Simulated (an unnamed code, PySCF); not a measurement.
Gas-phase reaction R1 + R2 → P1, each structure at its B3LYP-D3(BJ)/def2-TZVP stationary point, reached from a drawn start (curvature not checked).
R1: H2O (SMILES O), charge 0, multiplicity 1.
P1, B2H6O2 (SMILES BO.BO) (charge 0, multiplicity 1):
```xyz
10

B      0.35409     0.45579    -1.38235
H     -0.28936    -0.55388    -1.39602
H     -0.09460     1.49230    -0.99342
O      1.60975     0.36090    -1.86051
H      2.10417     1.18770    -1.84476
B     -0.52228    -0.51051     1.84879
H     -0.64013    -0.52611     3.03490
H      0.50106    -0.17986     1.31632
O     -1.59025    -0.87908     1.11483
H     -1.43235    -0.84724     0.16223
```
R2, B2H4O (SMILES BOB) (charge 0, multiplicity 1):
```csv
atom,x (Å),y (Å),z (Å)
O,0.0005,-0.0009,-0.0001
B,-1.1609,-0.6575,-0.0004
H,-1.6582,-0.9356,-1.0488
H,-1.6560,-0.9406,1.0477
B,1.1610,0.6574,0.0004
H,1.1396,1.8504,0.0032
H,2.1741,0.0269,-0.0020
```

P less R. No zero-point or thermal terms. One arrangement of each flexible species, with no search for the lowest. No counterpoise correction.

Cores are frozen in the correlated methods. CBS(a, b) extrapolates the correlation energy as X⁻³ and adds the Hartree–Fock energy of set b.

Programs: the unnamed code with Gaussian orbitals; PySCF for the D3/D4 terms. Each number belongs to the level named beside it.

PBE/def2-TZVPPD gives -7.96 kcal/mol for the reaction energy.

**Question.** How do the other levels lie against it? Give each less PBE: PBE-D3(BJ)/def2-TZVPPD, r2SCAN/def2-TZVPPD, PBE0/def2-TZVPPD, wB97M-V/def2-TZVPPD, B2PLYP/def2-TZVPPD, MP2/CBS(aug-cc-pVTZ, aug-cc-pVQZ), MP2/CBS(aug-cc-pVTZ, aug-cc-pVQZ) + ΔCCSD(T)/aug-cc-pVTZ.

**Answer.** PBE-D3(BJ)/def2-TZVPPD -0.84; r2SCAN/def2-TZVPPD -0.65; PBE0/def2-TZVPPD -0.29; wB97M-V/def2-TZVPPD -1.34; B2PLYP/def2-TZVPPD 0.05; MP2/CBS(aug-cc-pVTZ, aug-cc-pVQZ) -1.18; MP2/CBS(aug-cc-pVTZ, aug-cc-pVQZ) + ΔCCSD(T)/aug-cc-pVTZ -1.44 kcal/mol. 1 of 7 lie above PBE; the widest gap is to MP2/CBS(aug-cc-pVTZ, aug-cc-pVQZ) + ΔCCSD(T)/aug-cc-pVTZ.
